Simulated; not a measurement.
Ideal-gas functions of CH4AlBOSi (`O=C[SiH]1[BH][AlH]1`) at 600 K and 1 bar, from a frequency run at PBE0-D4/def2-TZVP.

Molar mass 97.92 g/mol, point group Cs (symmetry number 1), electronic degeneracy 1, moments of inertia 113.031, 200.962, 313.993 u Å². Harmonic wavenumbers (cm⁻¹, unscaled): 77, 152, 226, 293, 375, 391, 425, 493, 618, 644, 653, 725, 730, 756, 845, 1464, 1636, 1923, 1938, 2216, 2691.

Use S(trans) = R[1.5 ln M + 2.5 ln T − 1.1517]; rotational temperatures θ = 24.2544 K / I; S(rot) = R[ln(√π/σ · √(T³/θAθBθC)) + 1.5]; for each mode x = 1.438777 ν̃/T, S = R[x/(eˣ − 1) − ln(1 − e⁻ˣ)] and H = RT x/(eˣ − 1); 1 cm⁻¹ = 0.0119627 kJ/mol; R = 8.31446 J/(mol·K).

Task: By hand: the entropy, in J/(mol·K).

Result: Translation 180.6. Rotation: θ = 0.2146, 0.1207, 0.0772 K, giving 122.8. Vibration, mode by mode: 22.37, 16.75, 13.51, 11.42, 9.47, 9.15, 8.51, 7.39, 5.77, 5.48, 5.39, 4.69, 4.65, 4.42, 3.73, 1.15, 0.82, 0.47, 0.45, 0.26, 0.10, in all 135.9. Electronic 0.0. Sum 439.3 J/(mol·K).

Task: By hand: H − E and G − E in kJ/mol, counted from the electronic energy.

Result: Zero-point energy ½ × 19271 × 0.0119627 = 115.3; thermal vibration 42.3; translation, rotation and pV give 4 RT = 20.0. H − E = 177.6 kJ/mol, and G − E = 177.6 − 600 × 439.3/1000 = -86.0 kJ/mol.

Vibration gives 31 % of the entropy, 22.4 J/(mol·K) of it from the mode under 150 cm⁻¹: soft modes count most, and the harmonic formula is weakest for them. The sum counts one conformer and one mirror image; others add a mixing term.

Wall times of runs on this molecule (9 atoms): PBE0-D4/def2-TZVP relaxation, 59 s; PBE0-D4/def2-TZVP vibrational analysis, 2.8 min. They ran on 2 threads of Arm Neoverse V2. The hosts were shared with other jobs. The program was a development build.
